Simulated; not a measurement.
Results at the PBE0-D4/def2-TZVP geometry: HOMO–LUMO gap (PBE0/def2-TZVPP) 6.29 eV; HOMO energy (ωB97M-V/def2-TZVPP) -10.99 eV; ideal-gas entropy at 298 K and 1 bar (rigid rotor, harmonic PBE0-D4/def2-TZVP) 378 J/(mol·K).

Q: Which molecule gave them?
A. `[CH3][SnH]([F])[SH]`
B. `[Cl][SnH]([Br])[Br]`
C. `C=[CH][SnH2][CH3]`
D. `[F][SnH2][Br]`

A: B. The others give `[CH3][SnH]([F])[SH]`: 7.05, -9.89, 369; `C=[CH][SnH2][CH3]`: 7.60, -10.03, 357; `[F][SnH2][Br]`: 7.23, -10.82, 321.

Wall-clock times of runs on species here: PBE0-D4/def2-TZVP vibrational analysis (4 runs), 42 s to 2.5 min each. They ran on 2 to 4 threads of various AMD EPYC, Arm Neoverse and Intel Xeon processors (where recorded). Some shared hosts; development build.
